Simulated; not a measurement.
Reactions of `[CH3][GeH2][B](O)O`.

Isolated molecules relaxed with PBE0-D4/def2-TZVP; ΔE leaves out vibrations. CBS: MP2 limit from def2 TZ/QZ plus the TZ coupled-cluster correction, frozen cores. This one scheme is used for every species. Functionals use def2-TZVPP. B3LYP here is the variant with VWN-RPA as its local correlation; programs differ in this. def2 core potentials past Kr. For Ge, Se, Te outer-core shells are correlated without core-valence functions, which leaves a few kJ/mol of doubt a bond. Scalar relativity is left out up to krypton. One conformer a species, not always the lowest.

| reaction | ωB97X-V (kJ/mol) | B3LYP-D4 (kJ/mol) | r2SCAN-D4 (kJ/mol) | CCSD/CBS(def2) (kJ/mol) |
| --- | --- | --- | --- | --- |
| `[CH3][GeH2][B](O)O` + `NCS` → `[CH3][GeH2][SH]` + `NCB(O)O` | -132 | -131 | -133 | -132 |
| `[CH3][GeH2][B](O)O` + `CCSS` → `CCSB(O)O` + `[CH3][GeH2][SH]` | -156 | -150 | -155 | -156 |
| `[CH3][GeH2][B](O)O` + H₂O → `OB(O)O` + `[CH3][GeH3]` | -146 | -146 | -147 | -144 |
| `[CH3][GeH2][B](O)O` + `FC(F)(F)[TeH]` → `OB(O)[Te]C(F)(F)F` + `[CH3][GeH3]` | -68 | -68 | -69 | -67 |
| `[CH3][GeH2][B](O)O` + `CCS[SiH2]C` → `C[CH2][GeH2][CH3]` + `C[SiH2]SB(O)O` | -113 | -111 | -114 | -115 |
| `[CH3][GeH2][B](O)O` + `C[SiH2][TeH]` → `C[SiH2][Te]B(O)O` + `[CH3][GeH3]` | -57 | -57 | -59 | -59 |
| `[CH3][GeH2][B](O)O` + `C[Se]C=N` → `C[Se]B(O)O` + `[CH3][GeH2][CH]=N` | -72 | -67 | -66 | -77 |

Problem. Give the CCSD(T)/CBS values in the same order. (Estimate.)

Solution. Computed: -129, -154, -139, -68, -114, -60, -75 kJ/mol.

Largest T1 diagnostic: 0.013, for `OB(O)[Te]C(F)(F)F`.

Wall times of runs on species here (3 to 15 atoms): PBE0-D4/def2-TZVPP single point (19 runs), 0.2 to 7.5 s each on 2 to 4 threads, plus one NVIDIA H100 GPU for 5 of the runs; PBE0-D4/def2-TZVP vibrational analysis (10 runs), 0.8 s to 3.3 min each on 2 to 4 threads. They ran on various AMD EPYC and Arm Neoverse processors (where recorded). Some hosts and some GPUs were shared with other jobs. The program was a development build.
